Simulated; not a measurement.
Excited configurations of Fm: one electron is placed in a higher orbital outside [Rn] 5f12 7s1. The ground configuration is [Rn] 5f12 7s2. Method: scalar-relativistic Kohn-Sham, LDA (Slater exchange, Perdew-Wang correlation), spin-polarised, spherical densities, finite nucleus; open shells are filled with parallel spins first (spin-orbit coupling, left out, can overturn this in heavy ions); Fermi nuclear charge, rms radius 5.89 fm (estimated from 0.836 A^(1/3) + 0.57 fm); computed with a radial shooting solver on a logarithmic mesh with Libxc functionals. Excitation = E - E(ground); binding = E(ion) - E, where the ion is the core of charge +1; n* = 1/sqrt(2 binding) in atomic units, and the quantum defect is n - n*.

| outer orbital | excitation (eV) | binding (eV) | n* | quantum defect | eigenvalue (eV) | <r> (bohr) |
|---|---|---|---|---|---|---|
| 6d | 3.028 | 3.727 | 1.911 | 4.089 | -1.057 | 3.971 |
| 7p | 3.052 | 3.704 | 1.917 | 5.083 | -1.946 | 5.578 |
| 7d | 5.265 | 1.490 | 3.022 | 3.978 | -0.770 | 11.70 |
| 7f | 6.098 | 0.657 | 4.550 | 2.450 | -0.384 | 28.18 |

Estimate the row for 6f.

Answer. excitation (eV) 5.806; binding (eV) 0.949; n* 3.786; quantum defect 2.214; eigenvalue (eV) -0.459; <r> (bohr) 16.56. The Delta-SCF ionisation energy is 6.755 eV (NIST Atomic Spectra Database: 6.5 eV, semi-empirical). Self-interaction in the functional shifts the binding energies and quantum defects, so they are the method's values and not measured ones. Open shells are spherical and high-spin; term and fine-structure splittings are not resolved. Spin-orbit splitting is averaged out at the scalar-relativistic level.

Run times: 7 timed runs behind this needed 0.36 to 0.4 s of wall time each (median 0.37 s), on one thread (processor not recorded).
